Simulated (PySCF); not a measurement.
**Two-component Hartree-Fock for U⁵⁶⁺ (uranium, charge +56)**

Start: [Kr]. Calculated with PySCF 2.14 in an uncontracted even-tempered set (16 s from 9.2 bohr⁻², ratio 2.8; 14 p from 12 bohr⁻², ratio 2.8; 9 d from 21 bohr⁻², ratio 2.8; 4 f from 54 bohr⁻², ratio 3): generalised Hartree-Fock with the X2C-1e Hamiltonian and a Gaussian nucleus; spin-orbit coupling (SO) screened by Boettger's factors.

```csv
spinor shell,electrons,"ε, screened SO (eV)",weight of nominal j (screened SO),"rms radius, screened SO (bohr)"
1s1/2,2,-119424.2,1.000,0.0153
2s1/2,2,-25059.2,1.000,0.0618
2p1/2,2,-24261.5,1.000,0.0518
2p3/2,4,-20425.6,1.000,0.0613
3s1/2,2,-8630.2,1.000,0.156
3p1/2,2,-8279.1,1.000,0.148
3p3/2,4,-7350.2,1.000,0.166
3d3/2,4,-6814.0,1.000,0.143
4s1/2,2,-4051.4,1.000,0.327
4p1/2,2,-3898.4,1.000,0.318
4p3/2,4,-3593.9,1.000,0.343
```

Problem. Where does 3d5/2 lie, and what is the 3d spin-orbit splitting (screened SO)?

Solution. At -6624.6 eV, 189.46 eV above 3d3/2.

```csv
quantity,screened SO
E (hartree),-25578.01681
M_J,0
⟨J²⟩,0.000
⟨L²⟩,0.213
⟨S²⟩,0.213
```

Breit and QED terms are absent; they matter most for the inner s and p1/2 levels.

Densities and radii are taken from the X2C orbitals without a picture-change correction, which distorts them close to the nucleus.
